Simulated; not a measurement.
Reactions of C₂H₆GeO₂ (`CC(=O)[O][GeH3]`).

Isolated molecules relaxed with PBE0-D4/def2-TZVP; ΔE leaves out vibrations. CCSD(T)/CBS adds triple-zeta CCSD(T) − MP2 to the extrapolated MP2 energy (def2 sets, frozen cores). DFT in def2-TZVPP. For Ge outer-core shells are correlated without core-valence functions, which leaves a few kJ/mol of doubt a bond. Scalar relativity is left out up to krypton. One conformer a species, not always the lowest.

| reaction | CCSD(T)/CBS(def2) (kcal/mol) |
| --- | --- |
| `CC(=O)[O][GeH3]` + `COC=O` → `O=C[O][GeH3]` + `COC(C)=O` | ? |
| `CC(=O)[O][GeH3]` + `C=CCO` → `C=CCOC(C)=O` + `[OH][GeH3]` | 1.1 |
| `CC(=O)[O][GeH3]` + `NC(=O)S` → `O=C(S)[NH][GeH3]` + acetic acid | 1.4 |
| `CC(=O)[O][GeH3]` + `CB[SiH](O)[SiH3]` → `O[SiH]([SiH3])[GeH3]` + `CBOC(C)=O` | -28.0 |
| `CC(=O)[O][GeH3]` + CH₃NH₂ → `C[NH][GeH3]` + acetic acid | ? |
| `CC(=O)[O][GeH3]` + acetic acid → `CC(=O)OC(C)=O` + `[OH][GeH3]` | 16.2 |
| `CC(=O)[O][GeH3]` + `COB(O)O` → `OB(O)[O][GeH3]` + `COC(C)=O` | -1.7 |
| `CC(=O)[O][GeH3]` + `NC1=C[SiH2]1` → `[GeH3][NH]C1=C[SiH2]1` + acetic acid | 5.0 |
| `CC(=O)[O][GeH3]` + `[SiH3][SiH2]S` → `[SiH3][SiH2][S][GeH3]` + acetic acid | ? |
| `CC(=O)[O][GeH3]` + `[OH][Al]([SH])[SH]` → `C[O][Al]([SH])[SH]` + `O=C[O][GeH3]` | 21.3 |

Q: Fill in the missing values. (Best estimate.)

A: The calculation gave: `CC(=O)[O][GeH3]` + `COC=O` → `O=C[O][GeH3]` + `COC(C)=O`: +0.3 kcal/mol; `CC(=O)[O][GeH3]` + CH₃NH₂ → `C[NH][GeH3]` + acetic acid: +8.2 kcal/mol; `CC(=O)[O][GeH3]` + `[SiH3][SiH2]S` → `[SiH3][SiH2][S][GeH3]` + acetic acid: -4.7 kcal/mol.

Largest T1 diagnostic: 0.015, for `NC(=O)S`.

Wall-clock times of runs on species here (6 to 15 atoms): PBE0-D4/def2-TZVPP single point (24 runs), 0.4 to 8 s each on 2 to 4 threads, plus one NVIDIA H100 GPU for 2 of the runs; PBE0-D4/def2-TZVP vibrational analysis (19 runs), 11 s to 4 min each on 2 to 4 threads, plus one NVIDIA H100 GPU for one of the runs. They ran on various AMD EPYC, Arm Neoverse and Intel Xeon processors (where recorded). Some hosts and some GPUs were shared, and the program was a development build.
